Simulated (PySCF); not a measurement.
Below is a simulated gas-phase C 1s photoelectron spectrum of `C#C[SiH2]P`.

Every computed line was given a Gaussian of 0.7 eV full width at half maximum and an area set by the number of equivalent atoms; the highest printed point is 100. The calculation used delta-SCF UKS SCAN, pcX-2 on the ionised atom, pcseg-1 elsewhere, spin-free X2C (PySCF).

binding energy (eV), intensity and a bar:
```
    289.3          0 
    289.4          0 
    289.5          1 
    289.6          3 #
    289.7          7 ##
    289.8         13 ####
    289.9         24 #######
    290.0         40 ############
    290.1         59 ##################
    290.2         78 #######################
    290.3         93 ############################
    290.4        100 ##############################
    290.5         96 #############################
    290.6         84 #########################
    290.7         65 ####################
    290.8         46 ##############
    290.9         29 #########
    291.0         16 #####
    291.1          8 ##
    291.2          4 #
    291.3          2 
    291.4          1 
    291.5          0
```

Question: Count the maxima, the lines and the sites behind this envelope.

Answer: The curve has 1 maximum (at 290.4 eV). Under it lie 2 lines from 2 inequivalent carbon sites. At this width some lines have no maximum of their own.

Question: Decompose the envelope and assign each component. Numbering: `[CH:1]#[C:2][SiH2:3][PH2:4]`.

Answer: 
```json
{"position (eV)": "290.34", "relative area": "1", "line": "C 1s", "atoms": "C2", "environment": "alkyne carbon"}
{"position (eV)": "290.49", "relative area": "1", "line": "C 1s", "atoms": "C1", "environment": "terminal alkyne carbon"}
```

Question: What are the centre and the root-mean-square width of the whole band?

Answer: The area-weighted mean of the lines is 290.42 eV. Their own spread about it is 0.08 eV (rms) and each Gaussian has σ = 0.7/2.355 = 0.30 eV; the variances add, which gives 0.31 eV.

Question: Above which line width would these two lines show one maximum?

Answer: Two equal Gaussians merge once their distance is under 2σ = FWHM/1.177. With 0.15 eV between them that is a full width over 0.18 eV.

The 2 C 1s values lie within 0.15 eV of each other; Gaussian lines of 0.5 eV full width would blend them into one maximum.

No satellites, vibrations or lifetime broadening are included. Spin contamination (⟨S²⟩ against 0.75 for a pure doublet) is marked for C 1s of C1 (0.85) and C 1s of C2 (0.87), which makes these values less certain. Isolated species at its PBE0-D3(BJ)/def2-SVP geometry (one conformer only).

Shape of the structure used: `[CH:1]#[C:2][SiH2:3][PH2:4]`: H–P4–Si3–C2 -46°, H–P4–Si3–C2 48°.

The PySCF run behind this (9 atoms in its input) needed 26 s (wall time) on one thread (processor not recorded).
